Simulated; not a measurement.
`[CH3][Al]([F])[F]` + CH₃SH → `C[S][Al]([F])[F]` + CH₄ at 700 K and 1 bar (ligand exchange at the Al–C bond).

Computed with an electronic-structure code on PBE0-D4/def2-TZVP structures; ΔE is electronic, products minus reactants. CCSD(T)/CBS is the MP2 limit (def2-TZVPP, def2-QZVPP) plus CCSD(T) − MP2 in def2-TZVPP, frozen cores. This one scheme is used for every species. One conformer a species, not always the lowest.

```tsv
species	CCSD(T)/CBS energy (Eh)	H − E (kJ/mol)	S (J/(mol·K))
`[CH3][Al]([F])[F]`	-481.63134	165.3	413.3
CH₃SH	-438.22835	160.2	309.0
`C[S][Al]([F])[F]`	-879.43566	186.9	461.4
CH₄	-40.46206	145.9	224.0
```

H − E and S are ideal-gas, rigid-rotor, harmonic terms from PBE0-D4/def2-TZVP, for one conformer and one mirror image of each species. 1 Eh = 2625.50 kJ/mol, R = 8.31446 J/(mol·K).

Question: By hand: ΔE, ΔH, ΔS and ΔG.

Answer: ΔE = (-879.43566) + (-40.46206) − (-481.63134) − (-438.22835) = -0.03803 Eh = -99.8 kJ/mol. Δ(H − E) = 186.9 + 145.9 − 165.3 − 160.2 = 7.3, so ΔH = -92.5 kJ/mol. ΔS = 461.4 + 224.0 − 413.3 − 309.0 = -36.9 J/(mol·K). ΔG = -92.5 − 700 × (-36.9)/1000 = -66.7 kJ/mol.

Question: By hand: the equilibrium constant, and the temperature at which ΔG would vanish if ΔH and ΔS stayed fixed.

Answer: log₁₀ K = −ΔG/(RT ln 10) = 5.0. ΔG = 0 at ΔH/ΔS = 2507 K, far beyond where these terms or the molecules hold.

ΔH outweighs TΔS. A doubt of 5 kJ/mol in ΔE shifts log₁₀ K by 0.4 here. Other conformers and mirror images would add mixing entropy, several J/(mol·K) or more a flexible species. Modes under 60 cm⁻¹, often nearly free rotors, make the harmonic entropy too high. These are equilibria of isolated gas molecules and say nothing of rates. Largest T1 diagnostic: 0.012 (customary marks: 0.02 for closed shells, 0.045 for open ones).

Wall times of runs on species here (5 to 8 atoms): PBE0-D4/def2-TZVPP single point (4 runs), 0.25 to 7.5 s each; CCSD(T)/def2-QZVPP single point (2 runs), 4.8 to 14 s each; CCSD(T)/def2-TZVPP single point (4 runs), 0.55 s to 4.2 min each; PBE0-D4/def2-TZVP vibrational analysis (4 runs), 1.7 s to 4.4 min each. They ran on 2 to 4 threads of Intel Xeon 6975P-C (where recorded). Some hosts were shared with other jobs. The program was a development build.
